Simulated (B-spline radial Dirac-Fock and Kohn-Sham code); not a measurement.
## Form factor and incoherent scattering function of Fm¹⁸⁺

System: Fm¹⁸⁺, configuration [Xe] 4f14 5d10 5f2 6s2.

Model: configuration-average Dirac-Fock orbitals. Program: an atomic code on a B-spline grid. f₀ is the Fourier transform of the spherical electron density, S the Waller-Hartree incoherent function, and s = sin θ/λ.

| s (Å⁻¹) | f₀ | S |
| --- | --- | --- |
| 0 | 82.000 | 0.000 |
| 0.05 | 81.696 | 0.290 |
| 0.1 | 80.799 | 1.121 |
| 0.15 | 79.352 | 2.393 |
| 0.2 | 77.424 | 3.968 |
| 0.25 | 75.099 | 5.710 |
| 0.3 | 72.474 | 7.508 |
| 0.35 | 69.646 | 9.295 |
| 0.4 | 66.707 | 11.040 |
| 0.45 | 63.739 | 12.743 |
| 0.5 | 60.811 | 14.410 |
| 0.6 | 55.270 | 17.670 |
| 0.7 | 50.334 | 20.818 |
| 0.8 | 46.061 | 23.814 |
| 0.9 | 42.399 | 26.646 |
| 1 | 39.245 | 29.326 |
| 1.1 | 36.489 | 31.856 |
| 1.2 | 34.036 | 34.215 |
| 1.4 | 29.772 | 38.353 |
| 1.6 | 26.118 | 41.780 |
| 1.8 | 22.980 | 44.718 |
| 2 | 20.355 | 47.352 |
| 2.5 | 15.893 | 53.137 |
| 3 | 13.473 | 58.025 |
| 3.5 | 11.800 | 61.937 |
| 4 | 10.269 | 64.922 |
| 5 | 7.586 | 69.058 |
| 6 | 5.886 | 71.892 |

f₀ starts at the number of electrons, 82, and has fallen to half at s ≈ 0.94 Å⁻¹. The sum of ⟨r²⟩ over the electrons is 16.57 bohr².

Values without a named source are computed, but for edge energies of neutral atoms, which are taken from tables.
